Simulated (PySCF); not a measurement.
cyclopropanecarbaldehyde (C₄H₆O), SMILES O=CC1CC1. Atoms are numbered in the order given.

```xyz
11

O      0.6260     1.6615     0.0000
C     -0.4743     1.1586     0.0000
C     -0.7203    -0.3065     0.0000
C      0.2821    -1.1832     0.7426
C      0.2821    -1.1832    -0.7426
H     -1.3957     1.7972     0.0000
H     -1.7695    -0.6136     0.0000
H     -0.1182    -2.0494     1.2754
H      1.0883    -0.6457     1.2489
H     -0.1182    -2.0494    -1.2754
H      1.0883    -0.6457    -1.2489
```
Charge 0, spin multiplicity 1.

Coordinates come from a B3LYP-D3(BJ)/def2-SVP optimisation. The values are those of a single conformer.

Computed with PySCF with ωB97X/def2-TZVP.

ESP charges are fitted to the potential on shells at 1.4 to 2.0 van der Waals radii. Atomic charges (e):

```csv
atom,ESP fit,meta-Löwdin,Mulliken,IAO,Löwdin
O1,-0.43,-0.42,-0.34,-0.43,0.10
C2,0.37,0.29,0.12,0.28,-0.28
C3,-0.17,-0.16,-0.07,-0.21,-0.23
C4,-0.31,-0.21,-0.23,-0.26,-0.20
C5,-0.31,-0.21,-0.23,-0.26,-0.20
H6,0.03,0.07,0.08,0.10,0.12
H7,0.13,0.12,0.12,0.15,0.15
H8,0.17,0.12,0.13,0.15,0.13
H9,0.18,0.13,0.14,0.16,0.14
H10,0.17,0.12,0.13,0.15,0.13
H11,0.18,0.13,0.14,0.16,0.14
```

Problem. Give the Mayer and Wiberg (Löwdin basis) orders of the bonds. (Estimate from the structure and the level; the computed values follow.)

Solution. 
```csv
bond,Mayer,Wiberg
O1–C2,2.05,2.73
C2–C3,0.98,1.26
C3–C4,0.89,1.17
C3–C5,0.89,1.17
C4–C5,0.97,1.31
C2–H6,0.98,0.87
C3–H7,0.96,0.82
C4–H8,0.97,0.87
C4–H9,0.97,0.86
C5–H10,0.97,0.87
C5–H11,0.97,0.86
```
